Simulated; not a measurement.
Q: The table gives one normalised radial function P(r) = r R(r) (large component) of Bk2+ in [Rn] 5f9 (r in bohr). Method: Dirac Kohn-Sham, LDA (Slater exchange, Perdew-Wang correlation), spin-unpolarised, spherical densities, finite nucleus; open shells are shared between the two j in proportion to 2j + 1; Fermi nuclear charge, rms radius 5.82 fm (estimated from 0.836 A^(1/3) + 0.57 fm); computed with a radial shooting solver on a logarithmic mesh with Libxc functionals.

r,P
0.002616,0.0003
0.003021,0.0005
0.003517,0.0007
0.004062,0.0010
0.004729,0.0016
0.005461,0.0024
0.006358,0.0036
0.007342,0.0053
0.00848,0.0078
0.009872,0.0116
0.0114,0.0168
0.01327,0.0247
0.01533,0.0353
0.01784,0.0508
0.02061,0.0708
0.02399,0.0992
0.02771,0.1343
0.032,0.1785
0.03725,0.2354
0.04302,0.2980
0.05008,0.3699
0.05784,0.4370
0.06733,0.4956
0.07776,0.5254
0.09053,0.5119
0.1046,0.4404
0.1207,0.3017
0.1406,0.0845
0.1623,-0.1682
0.189,-0.4406
0.2183,-0.6463
0.2541,-0.7420
0.2934,-0.6711
0.3416,-0.4121
0.3945,-0.0246
0.4556,0.4289
0.5304,0.8757
0.6126,1.1770
0.7131,1.3069
0.8236,1.2498
0.9588,1.0485
1.107,0.7934
1.289,0.5267
1.489,0.3197
1.719,0.1734
2.002,0.0796
2.312,0.0331
2.691,0.0111
3.108,0.0033
3.618,0.0007
4.178,0.0001
4.864,0.0000
5.618,0.0000

Which n and l does it have? It may be an empty orbital.

A: n = 5, l = 2: the number of nodes gives n - l - 1 = 2, the rise at small r points to l (this Dirac orbital starts outside the nucleus as r^gamma with gamma = sqrt((l + 1)^2 - (Z/c)^2) = 2.92; the j = 5/2 orbital of l + 1 starts with the same power, but with a smaller coefficient, and then steepens), and the extent must fit the shell. The curve is that of 5d5/2; the two j differ most near the nucleus, where j = l - 1/2 has the larger amplitude, and in heavy atoms j = l - 1/2 is also the more compact. 5d5/2: eigenvalue -130.19 eV, 2 radial nodes at r = 0.148, 0.398 bohr, <r> = 0.802 bohr, 90 % of the charge inside 1.17 bohr.

Cost: the calculation behind this took 0.27 s on one thread of Arm Neoverse N1. The host was shared with other jobs.
